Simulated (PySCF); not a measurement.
# Molecular orbitals of CmMg

r²SCAN at R = 3.579 Å; basis Cm ANO-RCC-VDZP, Mg ANO-RCC-VDZP; spin-free X2C with a Gaussian nucleus; PySCF 2.14. State: nonet, about 7.0 electrons in the 5f shell (Mulliken). Only the outer orbitals are listed, counted within each symmetry.

```
spin  orbital  occ.  ε (eV)  on Cm (%)           main shells (%)
   α      20σ     1   -5.70         50          47 Mg s, 43 Cm s
   α      21σ     1   -4.03         54          47 Cm s, 41 Mg s
   α      12π     1   -3.13         91          90 Cm d, 10 Mg p
   α      12π     0   -2.36         80          79 Cm d, 20 Mg p
   α      22σ     0   -2.15         78          72 Cm d, 18 Mg p
   α       6δ     0   -2.09        100                  100 Cm d
   β      19σ     1   -5.21         27          71 Mg s, 24 Cm s
   β      20σ     1   -3.66         74  63 Cm s, 21 Mg s, 8 Cm d
   β       2φ     0   -2.78        100                  100 Cm f
   β       2φ     0   -2.76        100                  100 Cm f
   β      21σ     0   -2.76         99                   99 Cm f
```

Task: Which are the highest filled and the lowest empty level, where do they sit, and how wide is the gap?

Result: Highest filled α 12π at -3.13 eV (in %: 90 Cm d, 10 Mg p); lowest empty β 2φ at -2.78 eV (in %: 100 Cm f); the gap at r²SCAN is 0.35 eV.

The bond order (Mayer) is 0.79. The ⟨S²⟩ is 20.148, the charge on Cm (Mulliken, basis-dependent) is 0.04 and the charge on Cm (Löwdin, basis-dependent) is -0.01. The dipole moment (positive dipole means Cm(−)Mg(+)) is -0.73 D.

These are scalar-relativistic numbers at best; spin–orbit coupling would shift them, the dissociation energy most. The state is the lowest single determinant that the PBE0 search found; with open d or f shells the true ground state can be another one.
